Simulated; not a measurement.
A set of 12 reactions (substitution), with CCSD(T)/CBS values in kJ/mol:

```csv
reaction,ΔE
`NB(F)/C=C/[SiH3]` + HI → `[SiH3]/C=C/I` + `NBF`,48.6
`CC(C)F` + CH₃OH → `COC(C)F` + CH₄,-9.5
`Cl[SiH](Cl)C[CH2][GeH3]` + `N[SiH3]` → `[SiH3]N[CH2][GeH3]` + `C[SiH](Cl)Cl`,32.9
`[CH3][Ge]([F])([F])[C]#N` + `BNCC` → `BN(C)CC` + `N#[C][GeH]([F])[F]`,86.6
`CC(C)[O][Al]([F])[Cl]` + `CC(C)[O][Ge][OH]` → `CC(C)[O][Ge][O]C(C)C` + `[OH][Al]([F])[Cl]`,-11.9
`BNC(C)O` + `[OH][AlH2]` → `CC(O)[O][AlH2]` + `BN`,13.0
`CC(C)F` + `[OH][Sn][Cl]` → `CC(C)[O][Sn][Cl]` + H–F,-4.9
`B[SiH2]C(N)O` + H–F → `B[SiH2]C(O)F` + NH₃,-13.9
`FB([SiH3])C[SiH3]` + `O[SiH2]S` → `O[SiH2]SC[SiH3]` + `FB[SiH3]`,91.7
`C=CBC=C` + `N=O` → `C=CN=O` + `BC=C`,30.8
`BC(F)C[SiH3]` + `C=N` → `BC(F)CN=C` + SiH₄,50.7
`CC(C)OBS` + `C[S][Ge][OH]` → `C[O][Ge][S]C` + `CCOBS`,76.2
```

Program: an electronic-structure code. Geometries: PBE0-D4/def2-TZVP. ΔE: electronic, gas phase. CCSD(T)/CBS adds triple-zeta CCSD(T) − MP2 to the extrapolated MP2 energy (def2 sets, frozen cores). This one scheme is used for every species. Double bonds are as drawn, so ΔE can hold a change between cis and trans. Functionals use def2-TZVPP. B3LYP here is the variant with VWN-RPA as its local correlation; programs differ in this. def2 core potentials past Kr. For Ge, I, Sn outer-core shells are correlated without core-valence functions, which leaves a few kJ/mol of doubt a bond. Scalar relativity is left out up to krypton. One conformer a species, not always the lowest.

Give the mean, mean absolute and largest difference (level minus CCSD(T)/CBS, kJ/mol) for: PBE-D4, r2SCAN-D4, PBE0-D4, B3LYP-D4, B2PLYP, PBE, r2SCAN, B3LYP, MP2/def2-TZVPP, CCSD/def2-TZVPP, CCSD(T)/def2-TZVPP, HF/def2-QZVPP, HF/CBS(def2), MP2/CBS(def2). (Estimate.)

Computed: 
| level | mean | mean absolute | largest |
| --- | --- | --- | --- |
| PBE-D4 | -2.9 | 5.1 | -11.3 |
| r2SCAN-D4 | -1.7 | 7.0 | 14.3 |
| PBE0-D4 | -0.8 | 4.2 | 6.5 |
| B3LYP-D4 | -4.0 | 5.9 | -11.3 |
| B2PLYP | -2.5 | 5.9 | 14.0 |
| PBE | -2.4 | 7.4 | 19.3 |
| r2SCAN | -1.5 | 7.8 | 17.9 |
| B3LYP | -3.2 | 9.8 | 25.1 |
| MP2/def2-TZVPP | -0.3 | 2.4 | -6.2 |
| CCSD/def2-TZVPP | 0.2 | 3.5 | 6.8 |
| CCSD(T)/def2-TZVPP | -0.8 | 2.3 | -3.9 |
| HF/def2-QZVPP | -2.5 | 11.6 | 31.3 |
| HF/CBS(def2) | -2.5 | 11.6 | 31.4 |
| MP2/CBS(def2) | 0.5 | 3.9 | -8.8 |

The largest T1 diagnostic in the set is 0.017, for `[OH][Sn][Cl]` (customary mark 0.02).

CCSD(T)/CBS is a level of theory with its own doubt, and the functionals carry their triple-zeta basis error, so these figures describe this set and don't rank the functionals.

Wall times of runs on species here (2 to 23 atoms): PBE-D4/def2-TZVPP single point (46 runs), 0.2 to 19 s each on 2 to 4 threads, plus one NVIDIA H100 GPU for 6 of the runs; B3LYP-D4/def2-TZVPP single point (46 runs), 0.25 to 24 s each on 2 to 4 threads, plus one NVIDIA H100 GPU for 6 of the runs; PBE0-D4/def2-TZVP relaxation (46 runs), 0.76 to 96 s each on 2 to 4 threads, plus one NVIDIA H100 GPU for 7 of the runs; PBE0-D4/def2-TZVP vibrational analysis (32 runs), 1.2 s to 17 min each on 2 to 4 threads, plus one NVIDIA H100 GPU for one of the runs. They ran on various AMD EPYC, Arm Neoverse and Intel Xeon processors (where recorded). Some hosts and some GPUs were shared, and the program was a development build.
